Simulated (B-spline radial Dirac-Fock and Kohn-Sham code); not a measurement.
**Magnetic form factor of the 5f shell of Lr¹⁸⁺**

System: Lr¹⁸⁺ in the configuration [Xe] 4f14 5d10 5f5 6s2.

Model: Dirac-Fock orbitals of the configuration average with a finite nucleus. Program: a B-spline atomic structure program. ⟨j_K⟩ is the integral of the 5f radial density with the spherical Bessel function j_K(4πsr), s = sin θ/λ.

Hund's rules give S = 5/2, L = 5, J = 5/2 for 5f5, so g = 0.286, and the dipole approximation is F = ⟨j0⟩ + C₂⟨j2⟩ with C₂ = (2 − g)/g = 6.000.

| s (Å⁻¹) | ⟨j0⟩ | ⟨j2⟩ | ⟨j4⟩ | ⟨j6⟩ | F (dipole) |
| --- | --- | --- | --- | --- | --- |
| 0 | 1.0000 | 0.0000 | 0.0000 | 0.0000 | 1.0000 |
| 0.05 | 0.9876 | 0.0049 | 0.0000 | 0.0000 | 1.0172 |
| 0.07 | 0.9759 | 0.0096 | 0.0000 | 0.0000 | 1.0334 |
| 0.08 | 0.9687 | 0.0125 | 0.0001 | 0.0000 | 1.0434 |
| 0.11 | 0.9415 | 0.0231 | 0.0002 | 0.0000 | 1.0803 |
| 0.13 | 0.9191 | 0.0318 | 0.0004 | 0.0000 | 1.1101 |
| 0.17 | 0.8653 | 0.0524 | 0.0011 | 0.0000 | 1.1796 |
| 0.21 | 0.8012 | 0.0762 | 0.0024 | 0.0000 | 1.2583 |
| 0.26 | 0.7102 | 0.1084 | 0.0053 | 0.0002 | 1.3609 |
| 0.33 | 0.5720 | 0.1535 | 0.0124 | 0.0006 | 1.4930 |
| 0.41 | 0.4139 | 0.1972 | 0.0252 | 0.0018 | 1.5972 |
| 0.51 | 0.2398 | 0.2303 | 0.0475 | 0.0054 | 1.6215 |
| 0.65 | 0.0701 | 0.2295 | 0.0835 | 0.0156 | 1.4469 |
| 0.81 | -0.0156 | 0.1780 | 0.1158 | 0.0344 | 1.0524 |
| 1.02 | -0.0185 | 0.0880 | 0.1252 | 0.0618 | 0.5096 |
| 1.27 | 0.0215 | 0.0160 | 0.0947 | 0.0801 | 0.1175 |
| 1.6 | 0.0438 | -0.0063 | 0.0394 | 0.0709 | 0.0057 |

Radial moments of the shell: ⟨r²⟩ = 0.6741, ⟨r⁴⟩ = 0.6812, ⟨r⁶⟩ = 0.9508 in powers of bohr.

Values without a named source are computed, but for edge energies of neutral atoms, which are taken from tables.
